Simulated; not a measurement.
Coulomb parameter of the 5f shell of neutral plutonium in the model configuration [Rn] 5f4 7s2 7p2, as a second difference U = [E(n + 0.5) + E(n - 0.5) - 2 E(n)] / (0.5)^2 with all orbitals relaxed. "Bare": the charge of the atom changes with n. "Screened": the 7p shell takes up the change at fixed total charge, which measures U(5f,5f) + U(7p,7p) - 2 U(5f,7p). Method: scalar-relativistic Kohn-Sham, PBE, spin-unpolarised, spherical densities, finite nucleus; Fermi nuclear charge, rms radius 5.8948 fm; computed with a radial shooting solver on a logarithmic mesh with Libxc functionals.

case                  configuration  E - E(n) (eV)
start              [Rn] 5f4 7s2 7p2          0.000
bare +0.5        [Rn] 5f4.5 7s2 7p2         -5.679
bare -0.5        [Rn] 5f3.5 7s2 7p2          8.522
screened +0.5  [Rn] 5f4.5 7s2 7p1.5         -4.940
screened -0.5  [Rn] 5f3.5 7s2 7p2.5          6.372

U(bare) = 11.372 eV, U(screened by 7p) = 5.728 eV, against the Slater integral F0(5f,5f) = 19.817 eV with frozen orbitals. The step up makes a negative ion, whose loosely bound charge lowers the bare value.

Cost: 5 timed runs behind this took 0.19 to 0.2 s of wall time each (median 0.19 s), on one thread (processor not recorded).
